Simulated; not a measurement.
The numbers below are computed, except where a source is named.
Db2+, 103 electrons, occupied as [Rn] 5f14 6d1.75 7s1 7d0.25 (fractional occupations, a model configuration). Level of theory: Dirac Kohn-Sham, PBE, spin-unpolarised, spherical densities, point nucleus; open shells fill j = l - 1/2 first (a radial shooting solver on a logarithmic mesh with Libxc functionals).

Normalised radial functions P(r) = r R(r) (large component), r in bohr:

```
   r/bohr * 7s1/2 (the largest magnitude, 0.673, reaches the edge; | marks zero)
 0.001818                             | *
 0.002545                             | *
 0.003561                             | *
 0.004983                             | *
 0.006917                             | *
 0.009679                             |*
  0.01354                            *|
  0.01895                           * |
  0.02652                         *   |
  0.03711                          *  |
  0.05152                             *
  0.07209                             |   *
   0.1009                             |   *
   0.1412                           * |
   0.1975                      *      |
   0.2742                            *|
   0.3837                             |        *
    0.537                             |   *
   0.7514                 *           |
    1.052                 *           |
     1.46                             |      *
    2.043                             |                         *
    2.858                             |                          *
        4                             |              *
    5.597                             |   *
     7.77                             |*
    10.87                             *
    15.21                             *
```

7s1/2: eigenvalue -21.431 eV, 6 radial nodes at r = 0.0118, 0.0505, 0.131, 0.283, 0.585, 1.31 bohr, <r> = 2.74 bohr, 90 % of the charge inside 3.92 bohr.

The calculation behind this needed 0.36 s of wall time on one thread of Arm Neoverse N1. The host was shared, so the time is rough.
